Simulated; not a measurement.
Task: All-electron atom: Rg in [Rn] 5f14 6d10 7s1 (a chosen configuration; the ground configuration is not known). Calculated with a radial shooting solver on a logarithmic mesh with Libxc functionals: Dirac Kohn-Sham, revPBE, spin-unpolarised, spherical densities, finite nucleus; Fermi nuclear charge, rms radius 6.05 fm (estimated from 0.836 A^(1/3) + 0.57 fm).

Spin-orbit splittings of the eigenvalues, e(l+1/2) - e(l-1/2), with zeta = 2 splitting/(2l+1) and mean radii in bohr:

| shell | occ. | splitting (eV) | zeta (eV) | <r> j=l-1/2 | <r> j=l+1/2 |
|---|---|---|---|---|---|
| 2p | 6 | ? | ? | 0.03187 | 0.04508 |
| 3p | 6 | 2484 | 1656 | 0.1003 | 0.1239 |
| 3d | 10 | 429.5 | 171.8 | 0.1056 | 0.1120 |
| 4p | 6 | 704.5 | 469.7 | 0.2284 | 0.2715 |
| 4d | 10 | 115.0 | 45.98 | 0.2630 | 0.2745 |
| 4f | 14 | 33.67 | 9.621 | 0.2539 | 0.2593 |
| 5p | 6 | 199.7 | 133.1 | 0.4700 | 0.5552 |
| 5d | 10 | 28.43 | 11.37 | 0.5888 | 0.6146 |
| 5f | 14 | 5.822 | 1.663 | 0.7233 | 0.7411 |
| 6p | 6 | 39.89 | 26.59 | 1.023 | 1.267 |
| 6d | 10 | 2.723 | 1.089 | 1.760 | 1.942 |

Estimate the 2p splitting.

Result: 10300 eV (zeta = 6866 eV).

Time and hardware: the calculation behind this needed 0.2 s of wall time on one thread of Arm Neoverse V2. The host was shared with other jobs, which can slow a run.
